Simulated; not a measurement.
Polarisability of the hassium ion Hs+, [Rn] 5f14 6d5 7s2, at imaginary frequency. Calculated with a radial shooting solver on a logarithmic mesh with Libxc functionals: scalar-relativistic Kohn-Sham, LB94 model potential, spin-unpolarised, spherical densities, finite nucleus; Fermi nuclear charge, rms radius 5.97 fm (estimated from 0.836 A^(1/3) + 0.57 fm). Response by self-consistent Sternheimer equations with the Hartree and adiabatic LDA kernel, the relativistic mass of each level held fixed and spin-orbit coupling left out.

w (hartree)  alpha1(iw) (bohr^3)
0.00266                    25.39
0.0143                     25.36
0.0360                     25.23
0.0697                     24.79
0.118                      23.76
0.186                      21.79
0.280                      18.76
0.413                      14.96
0.605                      11.04
0.892                      7.578
1.35                       4.820
2.12                       2.792
3.59                       1.415
6.94                      0.5630
17.5                      0.1296

Static values: alpha1 = 25.39 bohr^3 (3.762 angstrom^3; uncoupled 49.95). C6 = 265.3, triple-dipole C9 = 4629 atomic units. One-pole (London) frequency 4 C6 / (3 alpha1^2) = 0.549 hartree, against 0.728 for minus the highest occupied eigenvalue.

Time and hardware: the run behind this took 2.7 s of wall time on one thread (processor not recorded).
